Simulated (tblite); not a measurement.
C5H4F3NO (charge +1 and doublet state).
Geometry (GFN2-xTB, Å), atoms numbered from 1 in this order:
```xyz
14
C5H4F3NO angstrom
N      2.9830    0.5785    0.0860
C      1.9469   -0.1966   -0.2233
O      2.0228   -1.2920   -0.7438
C      0.5997    0.3645    0.1286
C     -0.5259   -0.3378   -0.1401
C     -1.8307    0.1500    0.1668
F     -1.9495    1.3367    0.7391
C     -2.9960   -0.5393   -0.0945
F     -4.1746   -0.1016    0.1888
F     -3.0029   -1.7082   -0.6507
H      3.9167    0.2429   -0.1192
H      2.8896    1.4801    0.5282
H      0.5752    1.3342    0.6095
H     -0.4550   -1.3118   -0.6119
```

Computed with GFN2-xTB (tblite): harmonic, unscaled wavenumbers at the GFN2-xTB geometry, gas phase. Errors from tens to a few hundred cm⁻¹ against measured bands are possible. One conformer, not necessarily the lowest. Open shells enter through the occupations alone, without spin polarisation, and single modes of such species can be off by tens of per cent. The optimisation stopped once no atom felt more than 0.01 eV/Å.

Lowest wavenumbers of the output (negative numbers stand for imaginary wavenumbers):
```
mode    cm-1
  1    -223.9
  2      79.1
  3      80.7
  4      84.2
  5     178.6
  6     186.2
  7     220.4
  8     235.5
```

Q: Is this structure a minimum?

A: No. 1 mode is imaginary beyond 20i (224i cm⁻¹), so at this level the point lies at or near a first-order saddle.

Q: Which atoms move in the imaginary mode?

A: 224i: H13 (hydrogen on carbon) 46 %, O3 (oxygen bonded to C) 12 %, N1 (nitrogen bonded to C and 2 H) 12 %, C2 (carbon bonded to C, N and O) 11 %. These are shares of the mass-weighted motion.

Q: What is the remedy?

A: Step along that mode in both directions, optimise again with tighter thresholds and repeat the frequencies. The zero-point energy of this point (52.1 kcal/mol) counts the 35 real modes alone, and thermal corrections from it aren't those of a minimum.

Hardware: one thread of an Arm Neoverse V1 (shared host). Cost: 0.5 s wall. This covers the Hessian and the dipole derivatives.
